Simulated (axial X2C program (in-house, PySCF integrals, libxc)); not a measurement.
# BkSe: the levels of the configuration f8 s1

Computed with an in-house all-electron X2C program for linear molecules (integrals from PySCF): two-component X2C with atomic mean-field Coulomb and Gaunt terms, basis Bk dyall-v3z, Se dyall-v3z (cores contracted in-house). Orbitals come from Hartree–Fock averaged over the configuration Bk f8 s1; CI then distributes these electrons over the f, s shells of Bk.

R = 2.490 Å (near the minimum of the configuration average).

Active spinors (ω > 0):

```json
{"shell": "f", "ω": "5/2", "ε (eV)": "-7.88", "character": "100% Bk f"}
{"shell": "f", "ω": "3/2", "ε (eV)": "-7.72", "character": "99% Bk f"}
{"shell": "f", "ω": "1/2", "ε (eV)": "-7.58", "character": "98% Bk f"}
{"shell": "f", "ω": "7/2", "ε (eV)": "-6.48", "character": "100% Bk f"}
{"shell": "f", "ω": "5/2", "ε (eV)": "-6.36", "character": "100% Bk f"}
{"shell": "f", "ω": "3/2", "ε (eV)": "-6.23", "character": "99% Bk f"}
{"shell": "f", "ω": "1/2", "ε (eV)": "-6.17", "character": "98% Bk f"}
{"shell": "s", "ω": "1/2", "ε (eV)": "-3.49", "character": "67% Bk s, 16% Bk d, 13% Bk p"}
```

Lowest levels of this model:

```csv
Ω,energy (cm⁻¹),g∥,μ (D),configuration
13/2,0,19.60,-8.40,100% f8 s1
11/2,392,16.33,-8.39,100% f8 s1
9/2,792,13.07,-8.37,100% f8 s1
7/2,1182,9.90,-8.36,100% f8 s1
5/2,1534,6.86,-8.35,100% f8 s1
3/2,1811,4.01,-8.34,100% f8 s1
1/2,1967,1.31,-8.33,100% f8 s1
11/2,3132,16.13,-8.40,100% f8 s1
9/2,3640,12.98,-8.38,100% f8 s1
7/2,3974,9.93,-8.37,100% f8 s1
5/2,4189,6.93,-8.35,100% f8 s1
3/2,4331,3.98,-8.34,100% f8 s1
1/2,4413,1.26,-8.34,100% f8 s1
11/2,5584,16.52,-8.38,100% f8 s1
9/2,5608,12.73,-8.38,100% f8 s1
7/2,5744,9.24,-8.38,100% f8 s1
5/2,5913,5.89,-8.37,100% f8 s1
1/2,6019,1.04,-8.36,100% f8 s1
3/2,6021,3.08,-8.36,100% f8 s1
9/2,6585,14.87,-8.34,100% f8 s1
7/2,6609,11.55,-8.31,100% f8 s1
1/2,6678,2.11,-8.34,100% f8 s1
5/2,6709,8.22,-8.32,100% f8 s1
3/2,6740,5.57,-8.33,100% f8 s1
```

g∥ is the magnitude of 2⟨Lz + ge Sz⟩ for the +Ω component. μ is positive if the Se end is positive.

Q: From Ω and g∥ of the lowest level, whose 2⟨Lz + ge Sz⟩ is positive, find ⟨Sz⟩ and ⟨Lz⟩ (ge = 2.0023).

A: Ω = ⟨Lz⟩ + ⟨Sz⟩ = 13/2 and ⟨Lz⟩ + ge⟨Sz⟩ = 9.800, so ⟨Sz⟩ = 3.29 and ⟨Lz⟩ = 3.21.

Occupations of the active spinors in the lowest level by ω, shell by shell in order of energy: -7/2: 0.00; -5/2: 0.96 0.04; -3/2: 0.89 0.11; -1/2: 0.78 0.22 0.00; 1/2: 0.62 0.38 1.00; 3/2: 0.45 0.55; 5/2: 1.00 1.00; 7/2: 1.00. The leading determinant has weight 0.22 among 325.

This point took 5.2 s on 1 thread of Arm Neoverse V1, with other jobs on the host.

Dynamic correlation is missing, so gaps between terms are too wide and other configurations may lie lower; the lowest level listed is that of this model, not necessarily the ground state. At most 4 roots were kept for each Ω > 0 (twice that for Ω = 0) within 2.2 eV of the lowest, so higher up levels can be missing between those listed; levels with Ω > 0 are doubly degenerate and listed once, Ω = 0 levels singly. Along the bond the averaged SCF switches between close solutions, so this one may not be the lowest.
